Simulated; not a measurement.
Born–Oppenheimer molecular dynamics of ClH5OSi2 (9 atoms, charge 0, multiplicity 1). It starts at the highest image of a converged band, a first-order saddle point between two minima.

Method: RKS r2SCAN/cc-pVDZ.

```json
{
  "ensemble": "NVE (velocity Verlet)",
  "time step": "0.5 fs",
  "steps asked": "200",
  "starting velocities drawn for": "100 K",
  "seed": "3253"
}
```

First frame:

```xyz
9
Properties=species:S:1:pos:R:3
Si 0.238 -0.198 -0.545
Cl 1.266 0.763 1.839
H 1.560 0.376 0.433
H -1.032 0.641 -0.425
O -0.269 -1.748 -0.179
Si -1.658 -2.504 0.453
H -1.357 -2.943 1.847
H -2.803 -1.540 0.441
H -1.956 -3.683 -0.412
```

**Question.** What does the run give?

**Answer.** The run went to its last step.

```json
{"steps done": "200", "time covered": "100 fs", "mean temperature over the second half": "53 K", "spread of the potential energy over the second half": "1.7 meV per atom", "mean potential energy of the second half above the start": "4.8 meV per atom"}
```

The conserved energy stayed within 0.059 meV per atom of its start (net change 0.038 meV per atom), so the integration is sound. A run of 0.1 ps of so small a system gives no equilibrium averages. The orbitals stay closed-shell, which can raise the energy where a bond breaks towards radicals; this wasn't checked here.

**Question.** What happens to the structure?

**Answer.** Between its relaxed ends the band would form Cl2–H3 and break Si1–Cl2, Si1–H3. These pairs go: Cl2–H3 1.49 → 1.40 Å, Si1–Cl2 2.77 → 2.83 Å, Si1–H3 1.74 → 1.92 Å. In the last frame they stand as after the step (other bonds may differ from the relaxed reactants and products). These pairs come and go: their bonding changes 5 times, last at 76 of 100 fs, so the outcome isn't settled. It ends as ClH + H4OSi2. Pairs count as bonded within 1.25 times the sum of covalent radii (0.12 Å more for H–H). The details hang on the random start.

**Question.** How do temperature and energy run in time?

**Answer.** 
| time (fs) | T (K) | potential energy less start (eV) | conserved less start (meV/atom) |
| --- | --- | --- | --- |
| 0 | 100 | 0.000 | 0.00 |
| 9 | 48 | 0.047 | 0.03 |
| 18 | 41 | 0.053 | 0.05 |
| 27 | 35 | 0.060 | 0.05 |
| 36 | 56 | 0.040 | 0.02 |
| 45 | 75 | 0.022 | 0.01 |
| 54 | 57 | 0.039 | 0.03 |
| 63 | 34 | 0.060 | 0.05 |
| 72 | 42 | 0.053 | 0.05 |
| 81 | 40 | 0.054 | 0.03 |
| 90 | 83 | 0.016 | 0.01 |
| 99 | 54 | 0.041 | 0.02 |

Run time: 12 min on 2 threads of Arm Neoverse V1 (shared host), peak memory 0.18 GiB.
